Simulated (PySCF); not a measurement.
Spin-Hamiltonian simulation

Molecule: 3-fluorotoluene (Cc1cccc(F)c1, C7H7F).

Bonds (- single, = double, # triple, : aromatic): C1-C2 1.501 Å, C2:C3 1.401 Å, C3:C4 1.393 Å, C4:C5 1.393 Å, C5:C6 1.389 Å, C6-F7 1.334 Å, C6:C8 1.389 Å, C8:C2 1.399 Å. C1 carries H9, H10, H11; C3 carries H12; C4 carries H13; C5 carries H14; C8 carries H15.

PySCF calculation with J couplings at B3LYP/pcJ-1 (spin–dipole term only in couplings to heteroatoms), PBE0-D3(BJ)/def2-SVP structure and shielding tensors at PBE0/pcSseg-1 (GIAO); isolated molecule, single conformer, no relativistic terms, equivalent nuclei averaged.

δ = σ(ref) − σ, references computed at the same level: TMS for ¹H.

Shifts (ppm): F7 -111.7, H9/H10/H11 2.39, H12 7.03, H13 7.34, H14 6.95, H15 6.97.
Couplings (Hz): F7–H9, F7–H10, F7–H11: -0.5; F7–H12: -0.2; F7–H13: 5.5; F7–H14: 8.7; F7–H15: 10.1; H9–H10, H9–H11, H10–H11: -15.9; H9–H12, H10–H12, H11–H12: -0.9; H9–H13, H10–H13, H11–H13: 0.3; H9–H14, H10–H14, H11–H14: -0.8; H9–H15, H10–H15, H11–H15: -0.9; H12–H13: 8.4; H12–H14: 0.7; H12–H15: 1.4; H13–H14: 9.2; H13–H15: 0.3; H14–H15: 2.4.

The 8-spin Hamiltonian (Zeeman plus full scalar coupling among like nuclei) was diagonalised exactly; lines are Lorentzian, 0.5 Hz wide, and the maxima above 3 % are listed with the tallest set to 100.

Q: Give the ¹H peak list of this spin system at 250 MHz.

A: 
δ in ppm (height): 7.388 (4), 7.386 (4), 7.366 (4), 7.362 (4), 7.354 (8), 7.353 (8), 7.351 (9), 7.333 (8), 7.328 (7), 7.321 (5), 7.320 (5), 7.317 (6), 7.300 (3), 7.295 (6), 7.052 (9), 7.048 (16), 7.044 (16), 7.040 (10), 7.037 (3), 7.019 (6), 7.015 (10), 7.013 (12), 7.010 (13), 7.006 (9), 7.003 (5), 6.999 (5), 6.995 (7), 6.993 (13), 6.990 (20), 6.987 (20), 6.984 (17), 6.981 (9), 6.977 (3), 6.954 (22), 6.950 (29), 6.946 (23), 6.943 (13), 6.940 (7), 6.921 (5), 6.918 (7), 6.914 (6), 6.911 (4), 6.908 (4), 2.390 (100)

Q: And at 500 MHz?

A: 
δ in ppm (height): 7.363 (7), 7.352 (7), 7.346 (12), 7.335 (12), 7.329 (8), 7.317 (8), 7.041 (8), 7.040 (13), 7.038 (13), 7.037 (13), 7.035 (8), 7.034 (3), 7.024 (7), 7.023 (11), 7.021 (12), 7.020 (12), 7.018 (8), 6.985 (5), 6.983 (7), 6.982 (7), 6.981 (9), 6.980 (10), 6.979 (9), 6.978 (10), 6.977 (8), 6.976 (7), 6.975 (5), 6.971 (6), 6.970 (9), 6.968 (7), 6.966 (6), 6.965 (8), 6.963 (8), 6.962 (8), 6.961 (9), 6.960 (10), 6.959 (10), 6.958 (11), 6.957 (9), 6.956 (9), 6.955 (8), 6.954 (10), 6.952 (13), 6.950 (11), 6.949 (7), 6.947 (7), 6.946 (5), 6.936 (5), 6.934 (7), 6.933 (5), 6.931 (5), 6.929 (5), 6.928 (3), 2.390 (100)

Q: Among coupled protons with different shifts, which pair is furthest from first order, and how does the field change that?

A: H14 and H15: Δν/J is about 2.1 at 250 MHz (strongly coupled) and 4.2 at 500 MHz (intermediate, with clear roofing). J in Hz doesn't depend on the field, while Δν in Hz grows in proportion to it.

Unscaled 3J(H,H) at this level run about 10 % above measured values.

Wall-clock times with 15 atoms in the input: PBE0/pcSseg-1 NMR shielding, 19 s; B3LYP/pcJ-1 indirect spin-spin coupling, 64 s. They ran on one thread (processor not recorded). The times give a sense of scale, and aren't a controlled comparison.
